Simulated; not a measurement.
Program: an electronic-structure code. Geometries: PBE0-D4/def2-TZVP. ΔE: electronic, gas phase. CBS: MP2 limit from def2 TZ/QZ plus the TZ coupled-cluster correction, frozen cores. This one scheme is used for every species. Functionals use def2-TZVPP. B3LYP here is the variant with VWN-RPA as its local correlation; programs differ in this. One conformer a species, not always the lowest.

Reaction (hydrogenolysis of a C–C bond): `C=C(C)S[SiH3]` + H₂ → `C=CS[SiH3]` + CH₄

`C=C(C)S[SiH3]`:

Cartesian coordinates in Å:
```
C -1.673 0.254 -0.409
C -0.607 0.421 0.364
C -0.464 -0.144 1.737
S 0.776 1.413 -0.199
Si 1.696 -0.105 -1.376
H -2.516 -0.335 -0.063
H -1.737 0.696 -1.396
H -1.350 -0.716 2.020
H 0.412 -0.796 1.797
H -0.312 0.656 2.466
H 0.878 -0.436 -2.571
H 3.014 0.430 -1.802
H 1.882 -1.339 -0.568
```

H₂:

Z-matrix (Å, degrees):
```
H
H 1 0.746
```

`C=CS[SiH3]`:

Cartesian coordinates in Å:
```
C -0.965 0.718 1.874
C -0.144 0.155 0.999
S -0.665 -1.067 -0.157
Si 0.642 -0.592 -1.776
H -2.027 0.500 1.888
H -0.583 1.412 2.614
H 0.918 0.385 1.003
H 0.485 -1.693 -2.757
H 2.042 -0.525 -1.280
H 0.298 0.707 -2.408
```

CH₄:

Cartesian coordinates in Å:
```
C 0.000 0.000 0.000
H 0.779 0.339 0.682
H -0.296 0.822 -0.651
H -0.863 -0.339 0.573
H 0.380 -0.823 -0.605
```

```csv
level,ΔE (kJ/mol),difference from CCSD(T)/CBS
PBE-D4,-52.7,-0.3
r2SCAN-D4,-55.4,-3.0
PBE0-D4,-54.4,-2.0
B3LYP-D4,-56.7,-4.3
ωB97X-V,-54.3,-1.9
ωB97M-V,-54.1,-1.7
B2PLYP,-62.3,-9.9
r2SCAN,-57.8,-5.4
B3LYP,-70.3,-17.9
HF/def2-TZVPP,-77.2,-24.8
SCS-MP2/def2-TZVPP,-52.7,-0.3
CCSD/def2-TZVPP,-58.8,-6.4
CCSD(T)/def2-TZVPP,-53.9,-1.5
HF/def2-QZVPP,-77.3,-24.9
HF/CBS(def2),-77.3,-24.9
CCSD/CBS(def2),-57.2,-4.8
CCSD(T)/CBS,-52.4,0
```

Largest T1 diagnostic among the species: 0.012.

The D4 term adds +13.6 kJ/mol with B3LYP and +7.5 kJ/mol with PBE0; it sums over pairs of atoms, weighted by their polarisabilities, and B3LYP, whose exchange is more repulsive, gets the larger term. In def2-TZVPP, CCSD(T) changes the Hartree–Fock value by +23.3 kJ/mol (the triples alone add +4.8 kJ/mol) and MP2 changes it by +30.1 kJ/mol.

CCSD(T)/CBS has its own doubt, a few kJ/mol and more with outer-core shells, so smaller differences from it don't rank the levels.

Wall times of runs on species here (2 to 13 atoms): B97M-V/def2-TZVPP single point (3 runs), 0.15 to 12 s each on 2 threads; PBE-D4/def2-TZVPP single point (4 runs), 0.1 to 3.9 s each on 2 to 4 threads; CCSD(T)/def2-QZVPP single point (2 runs), 0.15 to 4.8 s each on 2 threads; wB97X-V/def2-TZVPP single point (4 runs), 0.15 to 11 s each on 2 to 4 threads; MP2/def2-QZVPP single point (2 runs), 33 to 46 s each on 2 to 4 threads; PBE0-D4/def2-TZVP relaxation (4 runs), 0.15 s to 1.8 min each on 2 to 4 threads. The processor was Arm Neoverse V1 (where recorded). Some hosts were shared, so the times are rough. The program was a development build.
